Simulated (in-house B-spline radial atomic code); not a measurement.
# Ionising neutral oganesson with different functionals

Computed with an all-electron radial atomic-structure program (B-spline basis): four-component Dirac-Coulomb Hamiltonian, Fermi nucleus of rms radius 6.13519 fm, spin-restricted, spherical fractional occupations for the functionals. The ionisation energy is the difference of two self-consistent energies, [Rn] 5f14 6d10 7s2 7p6 → [Rn] 5f14 6d10 7s2 7p5, without Breit or QED terms; ε is the level of the shell that loses the electron (mean over j). The electron is taken from both j subshells in proportion to 2j + 1, so the result is a j average, not the step between ground levels.

Hybrids are left out here: with spherical fractional occupations of an open shell their exact exchange keeps a self-interaction that integer-occupation calculations don't have.

```
           method  rung  ΔSCF (eV)  -ε(7p) (eV)
         LDA VWN5   LDA      12.48         8.76
 relativistic LDA   LDA      12.43         8.71
         LDA PW92   LDA          ?            ?
LDA exchange-only   LDA      11.30         7.65
              PBE   GGA      12.24         8.54
           PBEsol   GGA      12.29         8.58
             BLYP   GGA      12.09         8.40
             RPBE   GGA      12.17         8.48
             PW91   GGA      12.30         8.59
             BP86   GGA      12.38         8.68
             AM05   GGA          ?            ?
             OLYP   GGA      12.07         8.36
```

Problem. What does LDA PW92 give?

Solution. ΔSCF 12.48 eV, and -ε(7p) = 8.76 eV.

Problem. What does AM05 give?

Solution. ΔSCF 12.24 eV, and -ε(7p) = 8.53 eV.

Cost: 12 timed runs behind this needed 3.6 to 4.2 s of wall time each (median 3.8 s), on one thread (processor not recorded).
